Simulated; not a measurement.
The numbers below are computed, except where a source is named.
Ru V, 40 electrons, occupied as [Kr] 4d4 (the NIST ground configuration). Level of theory: Dirac Kohn-Sham, PBEsol, spin-unpolarised, spherical densities, point nucleus; open shells fill j = l - 1/2 first (a radial shooting solver on a logarithmic mesh with Libxc functionals).

Unscreened Slater integrals over Kohn-Sham orbitals (hartree). Large and small components are both included. Empty in this configuration: 4d5/2.

F0(4d3/2,4d3/2): 0.66200
F2(4d3/2,4d3/2): 0.33709
F0(4d3/2,4p3/2): 0.72628
F2(4d3/2,4p3/2): 0.36558
G1(4d3/2,4p3/2): 0.46148
G3(4d3/2,4p3/2): 0.28396
F0(4d3/2,4p1/2): 0.73304
G1(4d3/2,4p1/2): 0.45888
F0(4d3/2,4s1/2): 0.75162
G2(4d3/2,4s1/2): 0.34016
F0(4d3/2,4d5/2): 0.65946
F2(4d3/2,4d5/2): 0.33584
G2(4d3/2,4d5/2): 0.33570
G4(4d3/2,4d5/2): 0.22172
F0(4p3/2,4p3/2): 0.81475
F2(4p3/2,4p3/2): 0.42942
F0(4p3/2,4p1/2): 0.82466
G2(4p3/2,4p1/2): 0.43359
F0(4p3/2,4s1/2): 0.85174
G1(4p3/2,4s1/2): 0.57747
F0(4p3/2,4d5/2): 0.72284
F2(4p3/2,4d5/2): 0.36305
G1(4p3/2,4d5/2): 0.45746
G3(4p3/2,4d5/2): 0.28142
F0(4p1/2,4p1/2): 0.83506
F0(4p1/2,4s1/2): 0.86340
G1(4p1/2,4s1/2): 0.58969
F0(4p1/2,4d5/2): 0.72949
G3(4p1/2,4d5/2): 0.27912
F0(4s1/2,4s1/2): 0.89524
F0(4s1/2,4d5/2): 0.74774
G2(4s1/2,4d5/2): 0.33596
F0(4d5/2,4d5/2): 0.65695
F2(4d5/2,4d5/2): 0.33464
F4(4d5/2,4d5/2): 0.22103

Timing: the run behind this took 0.15 s (wall time) on one thread (processor not recorded).
